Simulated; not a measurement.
Reactions of `[CH3][SnH2][CH2][SiH3]`.

Isolated molecules relaxed with PBE0-D4/def2-TZVP; ΔE leaves out vibrations. CCSD(T)/CBS adds triple-zeta CCSD(T) − MP2 to the extrapolated MP2 energy (def2 sets, frozen cores). This one scheme is used for every species, atoms too. Double bonds are as drawn, so ΔE can hold a change between cis and trans. DFT in def2-TZVPP. No spin–orbit coupling; open shells (•) take unrestricted orbitals. Spin–orbit coupling would lower the free atoms: a little for C, Si; strongly for Sn. Elements past krypton have def2 core potentials. Bonds to Ge, Se, Sn are less sure, by a few kJ/mol each and by 10 to 20 or more in all where they break to atoms, as the def2 sets lack core-valence functions. Scalar relativity is left out up to krypton. Each species was taken in one conformer, which may not be the lowest.

```
                                                                              reaction  ωB97M-V (kJ/mol)  ωB97X-V (kJ/mol)  PBE-D4 (kJ/mol)  CCSD(T)/CBS(def2) (kJ/mol)
           `[CH3][SnH2][CH2][SiH3]` + `[BH2][AlH2]` → `[CH3][SnH2][AlH2]` + `BC[SiH3]`              -104               -99             -108                         -97
     `[CH3][SnH2][CH2][SiH3]` + `B/C(C)=C/F` → `C/C([SiH3])=C\F` + `B[CH2][SnH2][CH3]`                 3                 6                2                           2
`[CH3][SnH2][CH2][SiH3]` + `[NH2][Ge][OH]` → `[NH2][Ge][O][SiH3]` + `[CH3][SnH2][CH3]`               -99              -100              -88                         -99
                 `[CH3][SnH2][CH2][SiH3]` + `C=CF` → `C=[C](F)[SnH2][CH3]` + `C[SiH3]`                 7                 6                6                          11
                                   `[CH3][SnH2][CH2][SiH3]` → 2 C• + 10 H• + Si• + Sn•              4496              4518             4481                        4517
   `[CH3][SnH2][CH2][SiH3]` + `O=C(O)[SeH]` → `O=C([SeH])O[SiH3]` + `[CH3][SnH2][CH3]`               -73               -74              -63                         -74
         `[CH3][SnH2][CH2][SiH3]` + `C=C[SiH2]S` → `[CH3][SnH2][SiH2]S` + `C=CC[SiH3]`                 4                 1              -11                           7
                    `[CH3][SnH2][CH2][SiH3]` → `[CH3][SnH2][SiH3]` + `[CH2]` (triplet)               442               446              434                         442
             `[CH3][SnH2][CH2][SiH3]` + `C#COC=N` → `[CH3][SnH2][O]C=N` + `C#CC[SiH3]`              -119              -120             -112                        -123
                                      `[CH3][SnH2][CH2][SiH3]` → `C[CH]([SiH3])[SnH3]`                42                40               39                          46
```

Largest T1 diagnostic: 0.015, for `C#COC=N`.

Wall times of runs on species here (3 to 14 atoms): PBE-D4/def2-TZVPP single point (24 runs), 0.5 to 5 s each on 2 to 4 threads, plus one NVIDIA H100 GPU for 2 of the runs; B97M-V/def2-TZVPP single point (16 runs), 1.1 to 15 s each on 2 to 4 threads; PBE0-D4/def2-TZVP relaxation (24 runs), 2.4 s to 2.5 min each on 2 to 4 threads, plus one NVIDIA H100 GPU for 2 of the runs; PBE0-D4/def2-TZVP vibrational analysis (16 runs), 1.9 s to 3.6 min each on 2 to 4 threads. They ran on various AMD EPYC, Arm Neoverse and Intel Xeon processors (where recorded). Some hosts and some GPUs were shared with other jobs. The program was a development build.
